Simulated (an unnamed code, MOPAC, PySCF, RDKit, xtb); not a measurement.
Complex: HI (SMILES I) (first 2 atoms) with Si2H6 (SMILES [SiH3][SiH3]); geometry from B3LYP-D3(BJ)/def2-TZVP.
(charge 0, multiplicity 1):
```json
[
 {"atom": "I", "x (Å)": "-0.6121", "y (Å)": "-0.3548", "z (Å)": "-0.5704"},
 {"atom": "H", "x (Å)": "0.3242", "y (Å)": "-0.2524", "z (Å)": "0.7434"},
 {"atom": "Si", "x (Å)": "-0.4044", "y (Å)": "0.0234", "z (Å)": "3.7397"},
 {"atom": "Si", "x (Å)": "0.0900", "y (Å)": "0.2066", "z (Å)": "6.0238"},
 {"atom": "H", "x (Å)": "-1.2236", "y (Å)": "-1.1819", "z (Å)": "3.4706"},
 {"atom": "H", "x (Å)": "0.8545", "y (Å)": "-0.0902", "z (Å)": "2.9573"},
 {"atom": "H", "x (Å)": "-1.1374", "y (Å)": "1.2189", "z (Å)": "3.2600"},
 {"atom": "H", "x (Å)": "-1.1627", "y (Å)": "0.3253", "z (Å)": "6.8085"},
 {"atom": "H", "x (Å)": "0.9245", "y (Å)": "1.4070", "z (Å)": "6.2716"},
 {"atom": "H", "x (Å)": "0.8303", "y (Å)": "-0.9931", "z (Å)": "6.4842"}
]
```

| level | interaction energy (kJ/mol) | cost |
|---|---|---|
| UFF | -1.6 | - |
| AM1 | 0.5 | - |
| PM3 | -9.6 | - |
| PM6 | -3.1 | - |
| GFN1-xTB | -8.3 | - |
| GFN2-xTB | -8.7 | - |
| HF/STO-3G (no counterpoise) | 3.5 | - |
| HF/3-21G (no counterpoise) | 2.1 | - |
| HF/def2-SVPD | 5.1 | - |
| HF/def2-QZVPPD | 5.0 | - |
| SVWN5/def2-TZVPPD | -9.3 | ×0.8 |
| PBE-D3(BJ)/def2-TZVPPD | -6.2 | ×1 |
| PBE-D4/def2-TZVPPD | -5.3 | ×1 |
| BLYP-D3(BJ)/def2-TZVPPD | -5.9 | ×1 |
| BLYP-D4/def2-TZVPPD | -2.8 | ×1 |
| revPBE/def2-TZVPPD | 3.3 | ×1 |
| revPBE-D3(BJ)/def2-TZVPPD | -5.8 | ×1 |
| r2SCAN-D4/def2-TZVPPD | -3.5 | ×1 |
| B97M-V/def2-TZVPPD | -3.8 | ×3 |
| B3LYP/3-21G (no counterpoise) | -1.3 | - |
| B3LYP/LANL2DZ (no counterpoise) | 2.1 | - |
| B3LYP-D3(BJ)/def2-TZVPPD | -5.7 | ×1 |
| B3LYP-D4/def2-TZVPPD | -3.4 | ×1 |
| PBE0/def2-TZVPPD | -1.0 | ×1 |
| PBE0-D3(BJ)/def2-TZVPPD | -5.7 | ×1 |
| BHLYP/def2-TZVPPD | 1.3 | ×2 |
| BHLYP-D4/def2-TZVPPD | -4.0 | ×2 |
| CAM-B3LYP/def2-TZVPPD | 0.5 | ×2 |
| CAM-B3LYP-D3(BJ)/def2-TZVPPD | -4.8 | ×2 |
| CAM-B3LYP-D4/def2-TZVPPD | -3.4 | ×2 |
| wB97M-V/def2-TZVPPD | -3.6 | ×4 |
| B2PLYP-D3(BJ)/def2-TZVPPD | -4.3 | ×2 |
| B2PLYP-D4/def2-TZVPPD | -2.9 | ×2 |
| MP2/def2-SVPD | -2.5 | - |
| MP2/def2-TZVPPD | -3.5 | ×0.6 |
| MP2/def2-QZVPPD | -4.3 | ×2 |
| SCS-MP2/def2-SVPD | -0.6 | - |
| SCS-MP2/def2-QZVPPD | -2.2 | - |
| CCSD/def2-SVPD | -0.9 | - |
| MP2/CBS(def2-TZVPPD, def2-QZVPPD) + ΔCCSD(T)/def2-SVPD | -4.3 | ×5 |

The rows run from -9.6 (PM3) to 5.1 kJ/mol (HF/def2-SVPD). From def2-SVPD to def2-QZVPPD MP2 changes by -1.8. The dispersion term adds -9.1 in revPBE-D3(BJ), -4.7 in PBE0-D3(BJ), -5.3 in BHLYP-D4. The 7 functionals in def2-TZVPPD without D3 or D4 span 12.5, from SVWN5 to revPBE.

Monomers are frozen at their geometry in the pair; levels with a basis set take the counterpoise correction. Rows marked so take none. RDKit's UFF carries no charges.

Cores are frozen in the correlated methods. Filled d and f shells under p-block atoms count as core. CBS: X⁻³ extrapolation of the correlation energy, Hartree–Fock from the larger set. Rows in 3-21G, LANL2DZ, STO-3G carry no dispersion term and start afresh at each structure; the Pople sets are all-electron and without relativity. LANL2DZ brings its own core potentials from Na on. The state reached by AM1, PM3, PM6 isn't checked.

Programs: unnamed code (Gaussian orbitals); MOPAC for AM1, PM3, PM6 (differences of heats of formation); PySCF for 3-21G rows, LANL2DZ rows, STO-3G rows, the dispersion terms; RDKit for the force fields; xtb for the GFN methods. Each number belongs to the level named beside it. In def2 rows elements past Kr take small-core potentials, without spin–orbit coupling.

Costs are rough ratios of core time to PBE/def2-TZVPPD (about 9 s over the structures, on one shared machine); a dash marks a level with no comparable run of its own.

The unnamed code is a program for electronic structure.
